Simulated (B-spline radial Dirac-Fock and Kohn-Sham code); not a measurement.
# X-ray scattering factor of Md⁴⁶⁺

System: the Md⁴⁶⁺ ion, 1s2 2s2 2p6 3s2 3p6 3d10 4s2 4p6 4d10 4f9.

Level of theory: Dirac-Fock orbitals of the configuration average with a finite nucleus; a B-spline atomic structure program. f₀ is the Fourier transform of the spherical electron density, S the Waller-Hartree incoherent function, and s = sin θ/λ.

```
s (Å⁻¹)      f₀       S
      0  55.000   0.000
   0.05  54.948   0.038
    0.1  54.792   0.150
   0.15  54.534   0.335
    0.2  54.175   0.592
   0.25  53.719   0.918
    0.3  53.170   1.308
   0.35  52.531   1.759
    0.4  51.807   2.266
   0.45  51.005   2.823
    0.5  50.131   3.427
    0.6  48.190   4.747
    0.7  46.041   6.183
    0.8  43.742   7.690
    0.9  41.352   9.232
      1  38.924  10.775
    1.1  36.511  12.295
    1.2  34.156  13.775
    1.4  29.763  16.575
    1.6  25.945  19.146
    1.8  22.785  21.508
      2  20.264  23.695
    2.5  16.161  28.553
      3  13.821  32.615
    3.5  12.046  35.886
      4  10.413  38.471
      5   7.666  42.244
      6   5.965  44.925
```

f₀ starts at the number of electrons, 55, and has fallen to half at s ≈ 1.52 Å⁻¹. The sum of ⟨r²⟩ over the electrons is 2.828 bohr².

Values without a named source are computed, but for edge energies of neutral atoms, which are taken from tables.
